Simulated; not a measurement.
Species: U I. Configuration: [Rn] 5f1 7s2 7p3 (not the ground configuration). Calculated with a radial shooting solver on a logarithmic mesh with Libxc functionals: scalar-relativistic Kohn-Sham, SCAN, spin-unpolarised, spherical densities, finite nucleus; meta-GGA in the generalised Kohn-Sham scheme; Fermi nuclear charge, rms radius 5.8571 fm.

Unscreened Slater integrals over Kohn-Sham orbitals (eV).

F0(7p,7p): 5.4857
F2(7p,7p): 3.0136
F0(7p,7s): 6.1019
G1(7p,7s): 3.5377
F0(7p,5f): 7.0400
F2(7p,5f): 1.3190
G2(7p,5f): 0.32379
G4(7p,5f): 0.29666
F0(7p,6p): 6.8746
F2(7p,6p): 1.7521
G0(7p,6p): 0.29056
G2(7p,6p): 0.40801
F0(7s,7s): 7.1288
F0(7s,5f): 8.9580
G3(7s,5f): 0.57690
F0(7s,6p): 8.6621
G1(7s,6p): 0.84058
F0(5f,5f): 19.082
F2(5f,5f): 9.5937
F4(5f,5f): 6.2783
F6(5f,5f): 4.6110
F0(5f,6p): 15.856
F2(5f,6p): 7.3320
G2(5f,6p): 4.9891
G4(5f,6p): 3.7020
F0(6p,6p): 14.277
F2(6p,6p): 7.8443

Derived for the open shells (J is the average intra-shell exchange parameter used in DFT+U). 5f: F4/F2 = 0.654, F6/F2 = 0.481, J = (286 F2 + 195 F4 + 250 F6)/6435 = 0.7958 eV. 7p: J = F2/5 = 0.6027 eV.

The calculation behind this took 0.2 s of wall time on one thread (processor not recorded).
